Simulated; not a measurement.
C$_{8}$H$_{12}$, charge +2, singlet, at a GFN2-xTB geometry of the parent state (a state made from the parent by changing its charge); HF/def2-SVP.

The input:
Input:
```yaml
crystal:
  periodic: [false, false, false]
  atoms:
    - {symbol: C, position_ang: [-0.66358920, -1.71517626, -0.12221672]}
    - {symbol: C, position_ang: [0.66074528, -1.71664829, -0.11683953]}
    - {symbol: C, position_ang: [1.53241546, -0.56622492, -0.52336672]}
    - {symbol: C, position_ang: [1.52936990, 0.56282167, 0.53579847]}
    - {symbol: C, position_ang: [0.66358920, 1.71517626, 0.12221672]}
    - {symbol: C, position_ang: [-0.66074528, 1.71664829, 0.11683953]}
    - {symbol: C, position_ang: [-1.53241546, 0.56622492, 0.52336672]}
    - {symbol: C, position_ang: [-1.52936990, -0.56282167, -0.53579847]}
    - {symbol: H, position_ang: [-1.18903655, -2.59631458, 0.22224305]}
    - {symbol: H, position_ang: [1.18141807, -2.59894940, 0.23186779]}
    - {symbol: H, position_ang: [1.18892459, -0.15489403, -1.47605256]}
    - {symbol: H, position_ang: [2.55218053, -0.92666027, -0.66496647]}
    - {symbol: H, position_ang: [2.54875022, 0.92099046, 0.68567775]}
    - {symbol: H, position_ang: [1.17724058, 0.15226399, 1.48565989]}
    - {symbol: H, position_ang: [1.18903655, 2.59631458, -0.22224305]}
    - {symbol: H, position_ang: [-1.18141807, 2.59894940, -0.23186779]}
    - {symbol: H, position_ang: [-1.18892459, 0.15489403, 1.47605256]}
    - {symbol: H, position_ang: [-2.55218053, 0.92666027, 0.66496647]}
    - {symbol: H, position_ang: [-1.17724058, -0.15226399, -1.48565989]}
    - {symbol: H, position_ang: [-2.54875022, -0.92099046, -0.68567775]}
basis:
  gaussian:
    orbitals: def2-SVP
hamiltonian:
  xc: hf
total_charge: 2
```

Output, abridged:

```
Functional definition: HF
2248 factors; their error is unknown
mean field evaluation 1: about -8397.0202 eV, gradient 4.7e1 eV
mean field evaluation 2: about -8402.2105 eV, gradient 2.0e1 eV
mean field evaluation 4: about -8403.2422 eV, gradient 1.2e0 eV
mean field evaluation 8: about -8403.2529 eV, gradient 4.6e-2 eV
mean field -8403.38181954 eV, -308.8185858513 hartree, gradient 3.3e-5 eV, S^2 0.000000; 0 other end points of the search recorded, 0 dependent functions left out
reference -8403.38181954 eV, -308.8185858513 hartree; 29, 29 occupied and 143, 143 virtual orbitals, 2248 factors
Total energy: -8403.38181954 eV, -308.8185858513 hartree
```
